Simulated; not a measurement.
Input (CAM-B3LYP/def2-TZVPD):

Input:
```yaml
crystal:
  periodic: [false, false, false]
  atoms:
    - {symbol: C, position_ang: [-1.34796582, 0.03981920, -0.06100352]}
    - {symbol: F, position_ang: [-1.91407761, -0.32410772, 1.07668877]}
    - {symbol: F, position_ang: [-1.82888146, -0.69571646, -1.04841252]}
    - {symbol: I, position_ang: [0.78819673, 0.16866986, 0.00210443]}
basis:
  gaussian:
    orbitals: def2-TZVPD
hamiltonian:
  xc: {name: CAM-B3LYP}
total_charge: 1
```

Output:

```
Functional definition: CAM-B3LYP
integrals: 0.10 GiB planned
1011 factors; their error is unknown
integrals: 0.14 GiB planned
272 factors; integrals over basis functions are off by at most 7.8e-5 eV
mean field: 0.91 GiB planned
mean field evaluation 1: about -14551.7135 eV, gradient 7.6e1 eV
mean field evaluation 2: about -14533.6617 eV, gradient 1.3e2 eV
mean field evaluation 4: about -14561.0736 eV, gradient 1.0e1 eV
mean field evaluation 8: about -14561.3125 eV, gradient 2.4e-1 eV
mean field evaluation 16: about -14561.5010 eV, gradient 1.9e-3 eV
mean field -14561.50095312 eV, -535.1252898874 hartree, gradient 4.5e-5 eV, S^2 0.000000; 0 other end points of the search recorded, 0 dependent functions left out
reference -14561.50105984 eV, -535.1252938091 hartree; 24, 24 occupied and 152, 152 virtual orbitals, 1011 factors
Total energy: -14561.50105984 eV, -535.1252938091 hartree
```

This state (charge 1, singlet) is run at the relaxed geometry of the species with charge 0 and multiplicity 2.
